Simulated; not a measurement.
Input (CCSD(T)/aug-cc-pVDZ):

Input:
```yaml
crystal:
  periodic: [false, false, false]
  atoms:
    - {symbol: B, position_ang: [-0.00000000, -0.00000000, -0.78400376]}
    - {symbol: B, position_ang: [0.00000000, 0.00000000, 0.78400376]}
basis:
  gaussian:
    orbitals: aug-cc-pVDZ
magnetization: {spin_polarized: true, initial_magnetization: 2}
correlation: {method: ccsd_t, electrons: outside_noble_gas}
output: {forces: true}
```

End of the output:

```
determinant -1335.51958681 eV, -49.0794395676 hartree, with singles and doubles -1338.82083075 eV, -49.2007580448 hartree
determinant -1335.51787631 eV, -49.0793767077 hartree, with singles and doubles -1338.82885447 eV, -49.2010529108 hartree
determinant -1334.25083689 eV, -49.0328138680 hartree, with singles and doubles -1338.30667266 eV, -49.1818630833 hartree
determinant -1334.21421500 eV, -49.0314680382 hartree, with singles and doubles -1338.32001801 eV, -49.1823535160 hartree
determinant -1333.95568923 eV, -49.0219673915 hartree, with singles and doubles -1337.74949462 eV, -49.1613871680 hartree
determinant -1333.85144153 eV, -49.0181363594 hartree, with singles and doubles -1339.01799609 eV, -49.2080037373 hartree
determinant -1332.07242023 eV, -48.9527585322 hartree, with singles and doubles -1335.02316485 eV, -49.0611963970 hartree
determinant -1337.30650335 eV, -49.1451075391 hartree, with singles and doubles -1340.42355234 eV, -49.2596569769 hartree
determinant -1336.06515131 eV, -49.0994886931 hartree, with singles and doubles -1339.85431902 eV, -49.2387380381 hartree
determinant -1335.68432734 eV, -49.0854936703 hartree, with singles and doubles -1340.40144224 eV, -49.2588444455 hartree
2 core orbitals not correlated
reference -1337.30650335 eV, -49.1451075391 hartree; 4, 2 occupied and 40, 42 virtual orbitals, 460 factors
densities: 0.13 GiB planned
second order -2.18618972 eV of doubles, -0.00000000 eV of singles
coupled cluster: 0.12 GiB planned
cycle   1  -3.11704825 eV  change    7.4e-7 eV  update   3.9e-6
cycle   2  -3.11704758 eV  change    6.7e-7 eV  update   2.8e-6
cycle   3  -3.11704755 eV  change    3.6e-8 eV  update   1.3e-6
cycle   4  -3.11704841 eV  change   -8.6e-7 eV  update   7.7e-7
cycle   5  -3.11704912 eV  change   -7.1e-7 eV  update   4.9e-7
cycle   6  -3.11704994 eV  change   -8.2e-7 eV  update   3.6e-7
coupled cluster: 0.12 GiB planned
perturbative correction -0.21996147 eV, -0.0080834348 hartree
WARN: the results are in doubt because among natural orbitals full CI differs from the method by -0.117 eV
the calculation of the forces begins
Total energy: -1340.64351475 eV, -49.2677404463 hartree
Atom 0 at    -0.000000    -0.000000    -0.784004 Å, force    -0.000000     0.000000    -1.248888 eV/Å
Atom 1 at     0.000000     0.000000     0.784004 Å, force     0.000000    -0.000000     1.248888 eV/Å
Dipole moment:     0.000000     0.000000     0.000045 e Å
In doubt: among natural orbitals full CI differs from the method by -0.117 eV
```

The program attaches cautions to this result: large difference.

The determinant is spin-contaminated: <S^2> is 2.91 against 2.00 for a pure state.
